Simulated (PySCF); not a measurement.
# Calibrating a computed vertical ionisation energy

These are calculated values, ωB97X-D3(BJ)/ma-def2-TZVP in PySCF (grid level 2) at geometries from PBE0-D3(BJ)/def2-SVP. ωB97X-D3(BJ) is ωB97X-V with D3(BJ) in place of VV10.

```tsv
molecule	computed / eV	measured / eV
4-fluoroaniline, `Nc1ccc(F)cc1` (C6H6FN)	7.92	8.18
2,4-difluoroaniline, `Nc1ccc(F)cc1F` (C6H5F2N)	8.09	8.54
3-fluoroaniline, `Nc1cccc(F)c1` (C6H6FN)	8.10	8.32
1,3-difluorobenzene, `Fc1cccc(F)c1` (C6H4F2)	9.41	?
4-fluorobenzonitrile, `N#Cc1ccc(F)cc1` (C7H4FN)	9.72	9.74
allyl fluoride, `C=CCF` (C3H5F)	10.13	10.47
`C#CCF` (C3H3F)	10.79	10.95
trifluoroacetamide, `NC(=O)C(F)(F)F` (C2H2F3NO)	10.95	11.30
ethyl fluoride, `CCF` (C2H5F)	12.28	12.43
```

Problem. Fit a straight line to the complete rows and predict the measured value of 1,3-difluorobenzene, `Fc1cccc(F)c1` (C6H4F2).

Solution. measured = 0.509 + 0.9728·computed (8 points, rms 0.12 eV, correlation 0.997). At 9.41 this gives 9.66 eV; the measured value is 9.46 eV, so the fit is off by 0.20.

Measured values: NIST Chemistry WebBook, evaluated or the median of agreeing entries.

(1,3-difluorobenzene) Hardware: 1 thread of Arm Neoverse V2, shared with other jobs. Command: `OMP_NUM_THREADS=1 python redox_run.py task.json out`. Structures, frequencies and single points: 24 min.
